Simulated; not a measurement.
Cartesian coordinates (Å):
```xyz
12

C     -1.6696    -0.1289    -0.1635
Si    -0.0173     0.6331     0.2754
C      1.3802    -0.6424     0.2392
O      2.6731    -0.0417     0.4120
H     -1.6434    -0.5806    -1.1581
H     -1.9445    -0.9073     0.5528
H     -2.4624     0.6226    -0.1579
H      0.3473     1.6911    -0.7139
H     -0.0711     1.2734     1.6167
H      1.3412    -1.2423    -0.6839
H      1.2678    -1.3488     1.0671
H      2.7623     0.6556    -0.2478
```
Charge +1, spin multiplicity 2.

All values below come from frozen-core CCSD(T)/cc-pVTZ // r2SCAN-D4/def2-TZVP. The geometry is that of the parent before the electron was removed.

- HF energy = -443.91985 Ha
- MP2 correlation energy = -0.67580 Ha

Question: Estimate the CCSD correlation energy, the (T) correction, the total energy and the T1 diagnostic.

Answer: 
```json
{
  "CCSD correlation energy": "-0.74120 Ha",
  "(T) correction": "-0.02853 Ha",
  "CCSD(T) total energy": "-444.68958 Ha",
  "T1 diagnostic": "0.048"
}
```
